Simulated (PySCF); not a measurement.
## Radial density of Rn⁺ (radon, charge +1)

UHF, [Xe] 4f14 5d10 6s1 6p6, 2S determinant (an excited configuration). Calculation: PySCF 2.14, in aug-cc-pV5Z-PP with ECP60MDF (8s8p6d4f3g2h, 139 functions); scalar relativity through the core potential. This is the valence pseudo-density: the core potential removes the inner electrons and smooths the orbitals near the nucleus.

```csv
r (bohr),4πr²ρ (e/bohr),4πr²(ρα − ρβ)
0.00261,1.395e-05,0.0000
0.00439,3.643e-05,0.0000
0.00738,8.793e-05,0.0000
0.0124,0.0001942,0.0000
0.0209,0.0003636,0.0001
0.0351,0.0005518,0.0001
0.0591,0.0007323,0.0001
0.0994,0.001789,0.0001
0.167,0.01361,0.0002
0.281,0.2372,0.0060
0.473,5.761,0.1484
0.796,25.51,0.0241
1.34,10.29,0.6566
2.25,4.039,0.5277
3.79,0.5746,-0.0566
6.37,0.006223,-0.0024
```

Energies and moments cover only the electrons outside the core potential. Spin-orbit coupling, which splits the p, d and f shells strongly at this Z, is absent.

(1) Where is the radial spin density 4πr²(ρα − ρβ) most negative, and why is it negative at all?

Results:

(1) Around r = 3.79 bohr, down to -0.0566 e/bohr: exchange with the open shell polarises the paired shells in an unrestricted calculation.
